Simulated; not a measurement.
```yaml
crystal:
  periodic: [false, false, false]
  atoms:
    - {symbol: C, position_ang: [0.215474, -1.427896, 0.105696]}
    - {symbol: C, position_ang: [0.814542, -0.064591, -0.132567]}
    - {symbol: O, position_ang: [-0.107080, 0.780804, -0.815249]}
    - {symbol: B, position_ang: [-0.975874, 1.599302, -0.222839]}
    - {symbol: F, position_ang: [-1.793997, 2.307486, -0.979367]}
    - {symbol: Cl, position_ang: [-1.099558, 1.801232, 1.527903]}
    - {symbol: H, position_ang: [-0.597917, -1.312453, 0.771121]}
    - {symbol: H, position_ang: [-0.647917, -1.362453, 0.771121]}
    - {symbol: H, position_ang: [0.955216, -2.083183, 0.571065]}
    - {symbol: H, position_ang: [1.115185, 0.402347, 0.808816]}
    - {symbol: H, position_ang: [1.691747, -0.129811, -0.778698]}
basis:
  gaussian: {orbitals: cc-pVTZ-DK}
total_charge: 1
magnetization: {spin_polarized: true, initial_magnetization: 1}
hamiltonian: {xc: {name: PBE}, dispersion: d3bj}
scf: {lower_state_search: off}
output: {forces: true}
```

```sh
$ dft run in.yaml --threads 4 --pin off --events-out ev --progress --plain --max-ram 10444MiB
```

Shortened log:

```
Functional definition: PBE
1432 factors; their error is unknown
mean field evaluation 1: about -19956.2979 eV, gradient 7.3e1 eV
mean field evaluation 2: about -19768.9239 eV, gradient 2.0e2 eV
mean field evaluation 4: about -19969.2972 eV, gradient 5.2e1 eV
mean field evaluation 8: about -19981.1483 eV, gradient 6.2e-1 eV
mean field evaluation 16: about -19981.1211 eV, gradient 6.3e-3 eV
mean field -19981.12112897 eV, -734.2926577993 hartree, gradient 6.2e-6 eV, S^2 0.752789; 0 other end points of the search recorded, 0 dependent functions left out
reference -19981.12116961 eV, -734.2926592929 hartree; 28, 27 occupied and 226, 227 virtual orbitals, 1432 factors
Total energy: -19981.34996785 eV, -734.3010674729 hartree
Relativity: scalar
Atom 0 at     0.215474    -1.427896     0.105696 Å, force     5.896233     1.046321    -2.767677 eV/Å
Atom 1 at     0.814542    -0.064591    -0.132567 Å, force    -2.214991    -0.005724    -1.090998 eV/Å
Atom 2 at    -0.107080     0.780804    -0.815249 Å, force     1.139316    -1.220025    -0.606255 eV/Å
Atom 3 at    -0.975874     1.599302    -0.222839 Å, force    -1.340080     1.599177     0.471146 eV/Å
Atom 4 at    -1.793997     2.307486    -0.979367 Å, force     0.215219    -0.209261    -0.017484 eV/Å
Atom 5 at    -1.099558     1.801232     1.527903 Å, force     0.174822    -0.290951     0.207701 eV/Å
Atom 6 at    -0.597917    -1.312453     0.771121 Å, force  2011.666150  2016.006098     1.084867 eV/Å
Atom 7 at    -0.647917    -1.362453     0.771121 Å, force -2015.358646 -2015.602022     1.868912 eV/Å
Atom 8 at     0.955216    -2.083183     0.571065 Å, force    -0.712593    -0.894869     0.117213 eV/Å
Atom 9 at     1.115185     0.402347     0.808816 Å, force     0.189286     0.056933     0.766506 eV/Å
Atom 10 at     1.691747    -0.129811    -0.778698 Å, force     0.345285    -0.485677    -0.033930 eV/Å
Dipole moment:     0.921544    -1.820918     0.337705 e Å
Checks for a lower state left out: stability, starts, cluster_reference, orbital_swaps, neighbouring_geometries, increment
```

(1) What is wrong with this run?

Answers

(1) One atom was put on top of another. Self-consistency was reached. The result belongs to that input, not to the molecule as meant.
